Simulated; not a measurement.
Db3+, configuration [Rn] 5f14 6d2. Calculated with a radial shooting solver on a logarithmic mesh with Libxc functionals: scalar-relativistic Kohn-Sham, r2SCAN, spin-unpolarised, spherical densities, finite nucleus; meta-GGA in the generalised Kohn-Sham scheme; Fermi nuclear charge, rms radius 5.96 fm (estimated from 0.836 A^(1/3) + 0.57 fm).

Unscreened Slater integrals over Kohn-Sham orbitals (cm^-1).

integral    value
F0(6d,6d)   96787
F2(6d,6d)   51739
F4(6d,6d)   34560
F0(6d,5f)  120560
F2(6d,5f)   36222
F4(6d,5f)   18296
G1(6d,5f)   15579
G3(6d,5f)   12802
G5(6d,5f)  9973.6
F0(6d,6p)  112020
F2(6d,6p)   54012
G1(6d,6p)   59645
G3(6d,6p)   37473
F0(6d,6s)  117450
G2(6d,6s)   27873
F0(5f,5f)  222770
F2(5f,5f)  111710
F4(5f,5f)   73564
F6(5f,5f)   54285
F0(5f,6p)  164190
F2(5f,6p)   68312
G2(5f,6p)   38529
G4(5f,6p)   29400
F0(5f,6s)  193080
G3(5f,6s)   55074
F0(6p,6p)  141550
F2(6p,6p)   77622
F0(6p,6s)  155540
G1(6p,6s)   93652
F0(6s,6s)  177230

Derived for the open shells (J is the average intra-shell exchange parameter used in DFT+U). 6d: Racah B = F2/49 - 5 F4/441 = 664.1 cm^-1, C = 35 F4/441 = 2743 cm^-1, C/B = 4.13, F4/F2 = 0.668, J = (F2 + F4)/14 = 6164 cm^-1.

Cost: the run behind this took 0.11 s of wall time on one thread (processor not recorded).
